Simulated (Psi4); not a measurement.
Here is a job for Psi4.
```
memory 2 GB

molecule mol {
-1 1
  C    -1.055288   -0.067338    0.000000
  O    -0.835098   -1.261681    0.000000
  O    -0.124079    0.903369    0.000000
  H    -2.052439    0.391126    0.000000
  C     1.232820    0.413815    0.000000
  H     1.417042   -0.189644    0.889397
  H     1.417042   -0.189644   -0.889397
}

set basis pcseg-1
set reference rhf

energy('dlpno-mp2')
print_variables()
```

Problem. Predict the MP2 correlation energy from Psi4 with DLPNO-MP2/pcseg-1.

Solution. -0.6554 Eh

Problem. Predict the number of basis functions from DLPNO-MP2/pcseg-1.

Solution. 71

Problem. Give the nuclear repulsion energy at the level DLPNO-MP2/pcseg-1.

Solution. 114.0817 Eh

Problem. What is the computed total energy (DLPNO-MP2/pcseg-1)?

Solution. -227.6969 Eh

A gas-phase anion may not be bound at this level; its values then depend on the basis.
